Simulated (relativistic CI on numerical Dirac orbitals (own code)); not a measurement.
**At XXXII: computed level list**

Computed by Dirac-Coulomb-Breit CI, orbitals from a KLI potential per configuration, model QED, unscaled Slater integrals (own radial code, finite nucleus).

Configuration list (outside the closed core [Ar] 3d10 4p6 4d10): 4s2 4f8, 4s2 4f7 5s, 4s2 4f6 5s2, 4s 4f9, 4f10. Levels of other configurations are missing.

The lowest level is 4s2 4f8 7F_6, with 56 % of that term; Hund's rules for 4s2 4f8 give 7F with J = 6, in agreement.

```tsv
No.	Configuration	Term	J	E (eV)	%	Next component (%)	Lifetime (s)
1	4s2 4f8	7F	6	0.0000	56	30 5G	
2	4s2 4f8	5D	4	2.0936	33	27 7F	6.91e+03
3	4s2 4f8	7F	5	3.9841	71	17 5G	7.30e-04
4	4s2 4f8	7F	2	4.9454	36	26 5D	5.31e+02
5	4s2 4f8	7F	3	5.4861	56	23 5D	7.93e-04
6	4s2 4f8	7F	0	6.8231	51	31 5D	
7	4s2 4f8	7F	1	6.9773	59	29 5D	2.07e-03
8	4s2 4f8	7F	6	7.5497	21	17 3K	2.28e-04
9	4s2 4f8	7F	4	9.5563	40	13 3H	2.15e-04
10	4s2 4f8	5L	10	10.0709	54	32 3M	
11	4s2 4f8	5H	7	10.7777	23	21 3I	8.42e-04
12	4s2 4f8	5D	4	11.0013	43	20 7F	1.38e-04
13	4s2 4f8	5H	5	11.7093	28	15 3H	2.39e-04
14	4s2 4f8	5L	8	11.9186	27	26 3K	6.51e-02
15	4s2 4f8	5L	9	12.2932	47	22 5K	7.97e-03
16	4s2 4f8	7F	2	12.4588	44	25 3P	1.15e-04
17	4s2 4f8	5G	3	12.5023	33	20 5H	3.15e-04
18	4s2 4f8	5L	6	13.0842	20	19 5H	3.57e-04
19	4s2 4f8	5G	2	13.6655	55	28 3F	4.27e-04
20	4s2 4f8	5G	5	13.7952	24	19 5F	1.74e-04
21	4s2 4f8	3H	6	14.4317	26	14 5G	1.72e-04
22	4s2 4f8	5I	7	14.6361	27	19 3K	2.00e-03
23	4s2 4f8	1S	0	15.0730	36	34 3P	9.67e-05
24	4s2 4f8	3G	5	15.4048	24	23 3H	1.63e-04
25	4s2 4f8	5F	4	15.4186	32	20 5G	8.16e-04
26	4s2 4f8	5D	3	15.7183	32	23 5F	3.43e-04
27	4s2 4f8	5H	7	15.9677	38	28 5L	3.87e-04
28	4s2 4f8	5P	2	16.4900	30	26 5D	7.47e-04
29	4s2 4f8	5L	8	16.7047	40	33 5I	7.53e-04
30	4s2 4f8	3H	4	16.7320	33	20 5H	6.89e-04
```

Energies count from the lowest computed level; lifetimes are radiative, by E1, M1, E2, M2 decay to levels of this space only; some are left blank where a channel outside the calculation adds to the decay or the decay crosses a small, uncertain gap.

The mean weight of the leading LS term, summed over parents, in these 30 levels is 38 %, and that of the leading jj configuration (from the same eigenvectors) 61 %, so jj coupling describes them better and the LS labels are nominal.

At this charge energies of transitions that change n are usually good to better than 1 %, and those within a shell (Δn = 0) to a few per cent. Terms inside the open d or f shell come out 10 to 20 % too wide with unscaled integrals.

LS names give the leading component of a level, which can be under half, so a name can repeat, a term be missing and a line seem to break the LS rules.

Cost: the run behind this took 0.92 s of wall time on one thread (processor not recorded).
